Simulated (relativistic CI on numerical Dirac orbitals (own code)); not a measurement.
**Crystal-field levels of Es⁴⁺, 5f9**

Calculated by Dirac-Coulomb-Breit CI, orbitals from a KLI potential per configuration, model QED, valence Slater integrals scaled by 0.75, one configuration in a parametric crystal field (own radial code).

Field parameters in Wybourne normalisation. The field is a parameter set, without covalency.

S and J are read from ⟨S²⟩ = S(S + 1) and ⟨J²⟩ = J(J + 1) of each level; they are not fictitious spins.

D3h, B20 = 1350, B40 = -660, B60 = -1000, B66 = -190 cm⁻¹, the lowest 16 levels:

| E (cm⁻¹) | Degeneracy | S | J |
| --- | --- | --- | --- |
| 0.0 | 2 | 2.14 | 7.50 |
| 108 | 2 | 2.12 | 7.50 |
| 175 | 2 | 2.13 | 7.50 |
| 264 | 2 | 2.13 | 7.50 |
| 373 | 2 | 2.13 | 7.50 |
| 488 | 2 | 2.13 | 7.50 |
| 580 | 2 | 2.12 | 7.50 |
| 631 | 2 | 2.12 | 7.50 |
| 7196 | 2 | 1.74 | 4.59 |
| 7238 | 2 | 1.71 | 4.50 |
| 7324 | 2 | 1.72 | 4.53 |
| 7332 | 2 | 1.74 | 4.58 |
| 7419 | 2 | 1.76 | 4.66 |
| 7827 | 2 | 1.99 | 5.51 |
| 8004 | 2 | 1.99 | 5.45 |
| 8030 | 2 | 2.00 | 5.48 |

Principal g values of the ground doublet: 0.00, 0.00, 19.06.

D4h, B20 = -3120, B40 = 6610, B44 = -1230, B60 = 1280, B64 = 2950 cm⁻¹, the lowest 10 levels:

| E (cm⁻¹) | Degeneracy | Irrep | S | J |
| --- | --- | --- | --- | --- |
| 0.0 | 2 | Γ6 | 2.13 | 7.48 |
| 206 | 2 | Γ7 | 2.13 | 7.47 |
| 584 | 2 | Γ7 | 2.13 | 7.46 |
| 1047 | 2 | Γ6 | 2.13 | 7.46 |
| 1404 | 2 | Γ6 | 2.10 | 7.48 |
| 1573 | 2 | Γ6 | 2.12 | 7.43 |
| 1935 | 2 | Γ7 | 2.13 | 7.46 |
| 1958 | 2 | Γ7 | 2.12 | 7.49 |
| 7009 | 2 | Γ6 | 1.79 | 4.86 |
| 7801 | 2 | Γ7 | 1.74 | 4.58 |

Principal g values of the ground doublet: 1.35, 10.14, 10.14.

The next free-ion level lies 7025 cm⁻¹ above the lowest; the field splits the ground level into components whose J stays near 15/2 as long as their spread is small against that gap.

Levels of this model without a field, named by their leading LS term (the scale mimics covalency, so terms lie below those of the real free ion): 6H°_15/2 0, 4F°_9/2 7025, 6F°_11/2 7662, 6H°_13/2 9784, 4D°_3/2 12716, 6F°_11/2 13870, 6H°_9/2 15245, 6F°_7/2 15640 cm⁻¹.
